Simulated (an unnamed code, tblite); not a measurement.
Forces on Au(NCMe)(SH) (C2H4AuNS) at its PBE-D4/def2-SVP geometry. Total charge 0; singlet.

In the def2 sets Au takes a core potential; there is no spin–orbit coupling. The xTB rows come from tblite.

GFN1-xTB (tblite), largest force 2.19 eV/Å:

```xyz
9
positions Å, forces eV/Å
Au   -1.028    1.866   -0.697   -0.155    0.263   -0.086
N    -0.028    0.206   -0.158    1.099   -1.800    0.579
C     0.554   -0.758    0.158   -1.018    1.701   -0.563
C     1.281   -1.951    0.547    0.187   -0.302    0.099
H     2.220   -2.032   -0.037   -0.477    0.062    0.280
H     0.668   -2.856    0.360    0.288    0.473    0.088
H     1.538   -1.911    1.625   -0.145    0.002   -0.541
S    -2.101    3.757   -1.362   -0.547   -0.492    0.880
H    -3.103    3.678   -0.437    0.768    0.093   -0.736
```

GFN2-xTB (tblite), largest force 2.29 eV/Å:

```
Au 0.130 -0.167 0.031
N 1.129 -1.892 0.629
C -0.763 1.290 -0.430
C -0.100 0.170 -0.057
H -0.525 0.132 0.261
H 0.249 0.548 0.066
H -0.188 0.072 -0.569
S -0.606 -0.237 0.717
H 0.674 0.084 -0.648
```

ωB97X-V/def2-TZVP (unnamed code), largest force 3.42 eV/Å:

```
Au -0.200 0.432 -0.191
N 1.681 -2.825 0.947
C -1.600 2.651 -0.871
C 0.441 -0.718 0.231
H -0.478 0.100 0.253
H 0.247 0.500 0.067
H -0.165 0.050 -0.532
S -0.354 -0.259 0.519
H 0.427 0.069 -0.423
```

Wall time with 9 atoms in the input: wB97X-V/def2-TZVP single point in the unnamed code, 5 s on 4 threads, on Intel Xeon Platinum 8581C. The hosts were shared, so the times are rough. The unnamed code was a development build.
